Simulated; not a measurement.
**Redistribution: C2HCl5 + C2H5F → C2H2Cl4 + C2H4ClF**

Species: C2HCl5 (pentachloroethane) `ClC(Cl)C(Cl)(Cl)Cl`, singlet; C2H5F `CCF`, singlet; C2H2Cl4 (1,1,1,2-tetrachloroethane) `ClCC(Cl)(Cl)Cl`, singlet; C2H4ClF (1-chloro-2-fluoroethane) `FCCCl`, singlet. The partners trade Cl for H; both sit on C, so the bond types are kept.

Shapes, held fixed at every level: PBE0-D4/def2-TZVP. Flexible molecules stand in one conformer, not always the lowest. Programs: an electronic-structure code. The zero-point and thermal change to 298 K, harmonic and unscaled (PBE0-D4/def2-TZVP), is +2.6 kJ/mol.

Problem. Estimate ΔH(298 K) of this reaction.

Solution. The highest level, CCSD(T)/CBS estimate, gives ΔH(298 K) = -14.0 kJ/mol; the levels span -32.1 to -9.3. The column of differences is taken from that level and isn't an error. No measured value is set beside it here. The CBS estimate extrapolates MP2 from def2-TZVPP and def2-QZVPP and adds CCSD(T) − MP2 in the triple-zeta set, cores frozen.

```csv
level,kind,ΔH(298 K) (kJ/mol),less CCSD(T)/CBS estimate
HF/def2-SVP,Hartree–Fock,-32.1,-18.1
SPW92/def2-TZVPP,LDA,-9.3,+4.7
PBE-D4/def2-TZVPP,GGA,-12.5,+1.5
BHLYP-D4/def2-TZVPP,global hybrid,-20.4,-6.4
r2SCAN0-D4/def2-TZVPP,global hybrid,-18.4,-4.4
MP2/def2-TZVPP,perturbation theory,-9.6,+4.4
CCSD/def2-SVP,coupled cluster or CI,-12.6,+1.4
CCSD(T)/CBS estimate,coupled cluster or CI,-14.0,0.0
```

Cost: 28 of the runs behind this (inputs of 8 atoms) took 0.4 s to 4 min of wall time each (median 5.5 s), on 2 to 4 threads of various AMD EPYC, Arm Neoverse and Intel Xeon processors (where recorded), plus one NVIDIA H100 GPU for 7 of the runs. Some hosts and some GPUs were shared, and the program was a development build.
